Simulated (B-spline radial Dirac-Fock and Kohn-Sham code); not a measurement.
Level of theory: Dirac-Fock ΔSCF + Breit + QED; a radial atomic solver. Free neutral atoms.

Q: Order these X-ray lines by photon energy, lowest first.
A. Lr Lβ1
B. Tm Kα2
C. Md Lγ1
D. Ce Kβ1
E. Te Kβ2''
F. Cf Lγ6

A: A (23924.5 eV), F (24966.6 eV), C (26328.2 eV), E (31683.2 eV), D (39253.1 eV), B (49769.5 eV).

Values without a named source are computed, but for edge energies of neutral atoms, which are taken from tables.
